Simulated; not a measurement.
Ionisation ladder of holmium, from Ho22+ to Ho43+. Each ion is in the ground configuration listed by NIST, and IE = E(next ion) - E(this ion). All-electron calculation, Dirac Kohn-Sham, PBE, spin-unpolarised, spherical densities, point nucleus; open shells are shared between the two j in proportion to 2j + 1. Program: a radial shooting solver on a logarithmic mesh with Libxc functionals.

species      configuration  E (hartree)  IE, Delta-SCF (eV)  IE, NIST (eV)       kind  error (eV)
Ho22+             [Kr] 4d9  -12435.8464              761.98            755     theory        +7.0
Ho23+             [Kr] 4d8  -12407.8443              804.34            797     theory        +7.3
Ho24+             [Kr] 4d7  -12378.2853              847.33            842     theory        +5.3
Ho25+             [Kr] 4d6  -12347.1464              890.95            885     theory        +5.9
Ho26+             [Kr] 4d5  -12314.4048              935.16            929     theory        +6.2
Ho27+             [Kr] 4d4  -12280.0381              979.98            985     theory        -5.0
Ho28+             [Kr] 4d3  -12244.0244              1025.4           1029     theory        -3.6
Ho29+             [Kr] 4d2  -12206.3423              1071.4           1077     theory        -5.6
Ho30+             [Kr] 4d1  -12166.9708              1117.9           1122     theory        -4.1
Ho31+                 [Kr]  -12125.8894              1321.2           1300     theory       +21.2
Ho32+    [Ar] 3d10 4s2 4p5  -12077.3354              1368.8           1346     theory       +22.8
Ho33+    [Ar] 3d10 4s2 4p4  -12027.0324              1416.7           1395     theory       +21.7
Ho34+    [Ar] 3d10 4s2 4p3  -11974.9693              1464.9           1443     theory       +21.9
Ho35+    [Ar] 3d10 4s2 4p2  -11921.1368              1513.2           1545     theory       -31.8
Ho36+    [Ar] 3d10 4s2 4p1  -11865.5274              1561.7           1598     theory       -36.3
Ho37+        [Ar] 3d10 4s2  -11808.1351              1730.8           1719     theory       +11.8
Ho38+        [Ar] 3d10 4s1  -11744.5309              1781.1           1774  semi-emp.        +7.5
Ho39+            [Ar] 3d10  -11679.0776              3035.7           3018     theory       +17.7
Ho40+             [Ar] 3d9  -11567.5169              3148.5           3125     theory       +23.5
Ho41+             [Ar] 3d8  -11451.8105              3262.8           3238     theory       +24.8
Ho42+             [Ar] 3d7  -11331.9032              3378.6           3359     theory       +19.6
Ho43+             [Ar] 3d6  -11207.7409              3495.9           3476     theory       +19.9

Reference values: NIST Atomic Spectra Database (exp. = measured, semi-emp. = semi-empirical, theory = theoretical value adopted there). Errors are taken from the NIST values before rounding. The ionisation energy per charge of the ion left behind rises most, in proportion, at Ho39+ ([Ar] 3d10), from 45.669 to 75.893 eV. Spin polarisation and multiplet splitting are left out, so open shells lie too high by an amount that depends on their filling. Sharing an open shell by 2j + 1 raises it above the true ground level by a part of the spin-orbit splitting, which enters the differences from NIST.

Beside tabulated values, note that spin-unpolarised runs miss the spin-polarisation part of the exchange energy of open shells.

Run times: 23 timed runs behind this needed 0.07 to 0.11 s of wall time each (median 0.09 s), on one thread (processor not recorded).
